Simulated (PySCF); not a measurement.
Dipole moment and polarisability of `CC[C@@H](C)[C@H](C)O`

Species: C6H14O.
Cartesian coordinates in Å at the GFN2-xTB level; atoms count from 1:
```xyz
21
C6H14O angstrom
C     -2.226   -0.971    0.023
C     -0.806   -0.757    0.537
C     -0.132    0.472   -0.090
C     -0.637    1.757    0.563
C      1.410    0.418    0.030
C      2.039   -0.616   -0.907
O      1.832    0.223    1.362
H     -2.226   -1.085   -1.059
H     -2.653   -1.870    0.462
H     -2.868   -0.132    0.278
H     -0.833   -0.639    1.624
H     -0.227   -1.655    0.308
H     -0.374    0.494   -1.158
H     -0.266    2.628    0.027
H     -1.723    1.795    0.566
H     -0.280    1.810    1.589
H      1.804    1.406   -0.235
H      1.782   -0.396   -1.939
H      1.699   -1.621   -0.668
H      3.121   -0.588   -0.802
H      1.554   -0.657    1.640
```

Level: PBE0/def2-SVPD (PySCF), static field, nuclei fixed, core orbitals frozen in the response. The polarisability tensor in these axes (au):

```
x   85.10  0.56 -1.83
y    0.56 77.85  1.45
z   -1.83  1.45 72.93
```

Diagonalise the tensor; give its mean and Δα, where Δα² is half the sum of the squared differences of the eigenvalues.

Principal values 72.25, 78.25 and 85.39 au; mean 78.63 au = 11.65 Å³ = 12.96 × 10⁻⁴⁰ C²·m²/J; Δα = 11.40 au (14 % of the mean).

What is the dipole moment, and where does it point?

(-0.92, -1.04, -0.98) D, 1.70 D in size, pointing from the negative to the positive side. Measured along this direction, the outermost atoms are O7 and H16 at the negative end and H8 at the positive end.

Along which axes do the principal values lie, and how far do the nuclei extend along each?

Largest value along (0.99, 0.05, -0.14), where the nuclei span 6.05 Å; middle along (-0.01, 0.96, 0.27), 4.30 Å; least along (0.15, -0.26, 0.95), 3.45 Å. The response follows the extents in order.

Find the Langevin capture rate constant for H3O+ (19.018 u) meeting this molecule (102.104 u), k = 2.342 × 10⁻⁹ cm³/s × √(α in Å³ / reduced mass in u).

The reduced mass is 16.03 u, so k = 2.00 × 10⁻⁹ cm³/s. The formula leaves out the permanent dipole, which adds to the capture rate.

Refractivity n − 1 of an ideal gas of it at 350 K and 1 atm, from the electronic α?

N = p/kT = 2.0968 × 10¹⁹ cm⁻³, so n − 1 = 2π × N × 11.65 × 10⁻²⁴ cm³ = 1535 × 10⁻⁶ at long wavelengths.

In TDDFT the mean static polarisability is Σ f/ω² over all singlet excitations (ω in hartree). How much of it do the 6 lowest give? Their energies (eV) and oscillator strengths: 7.04, 0.0135; 7.63, 0.0004; 7.98, 0.0075; 8.05, 0.0042; 8.17, 0.0032; 8.58, 0.0070.

They add up to 0.45 au, 0.6 % of the 78.63 au; the largest single term is 0.20 au, from the state at 7.04 eV. Terms in order: 0.20, 0.01, 0.09, 0.05, 0.04, 0.07 au. Higher excitations give the rest. The strengths listed sum to 0.036.

Estimate the molar refractivity from the static electronic polarisability.

Lorentz–Lorenz: R = (4π/3)N_A α = 2.5225 cm³/(mol·Å³) × 11.65 Å³ = 29.4 cm³/mol, in the limit of long wavelengths.

The structure is a single GFN2-xTB conformer in the gas phase; no vibrational or solvent corrections.

Cost: the TDDFT PBE0/def2-SVPD run behind this (21 atoms in its input) took 1.7 min of wall time on one thread of Arm Neoverse N1, with a peak memory of 0.99 GiB. The host was shared with other jobs.
